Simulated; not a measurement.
Reactions of C$_{2}$H$_{6}$S$_{2}$W, SMILES `[CH3][W]([CH3])(=[S])=[S]`.

Isolated molecules relaxed with PBE0-D4/def2-TZVP; ΔE leaves out vibrations. CCSD(T)/CBS adds triple-zeta CCSD(T) − MP2 to the extrapolated MP2 energy (def2 sets, frozen cores). This one scheme is used for every species. Functionals use def2-TZVPP. Elements past krypton have def2 core potentials. For W outer-core shells are correlated without core-valence functions, which leaves a few kJ/mol of doubt a bond. Each species was taken in one conformer, which may not be the lowest.

```
                                                                         reaction  CCSD(T)/CBS(def2) (kJ/mol)
`[CH3][W]([CH3])(=[S])=[S]` + dimethylamine → `C[N](C)[W]([CH3])(=[S])=[S]` + CH₄                        -142
             `[CH3][W]([CH3])(=[S])=[S]` + H₂O → `[CH3][W]([OH])(=[S])=[S]` + CH₄                           ?
            `[CH3][W]([CH3])(=[S])=[S]` + NH₃ → `[CH3][W]([NH2])(=[S])=[S]` + CH₄                        -113
             `[CH3][W]([CH3])(=[S])=[S]` + HCl → `[CH3][W](=[S])(=[S])[Cl]` + CH₄                        -155
              `[CH3][W]([CH3])(=[S])=[S]` + H–F → `[CH3][W]([F])(=[S])=[S]` + CH₄                        -141
```

Task: Fill in the missing values. (Best estimate.)

Result: The calculation gave: `[CH3][W]([CH3])(=[S])=[S]` + H₂O → `[CH3][W]([OH])(=[S])=[S]` + CH₄: -125.8 kJ/mol.

Largest T1 diagnostic: 0.023, for `[CH3][W]([CH3])(=[S])=[S]`.

Wall-clock times of runs on species here: PBE0-D4/def2-TZVP vibrational analysis (12 runs), 0.8 s to 4.3 min each. They ran on 2 to 4 threads of various AMD EPYC and Arm Neoverse processors (where recorded), plus one NVIDIA H100 GPU for one of the runs. Some shared hosts and GPUs; development build.
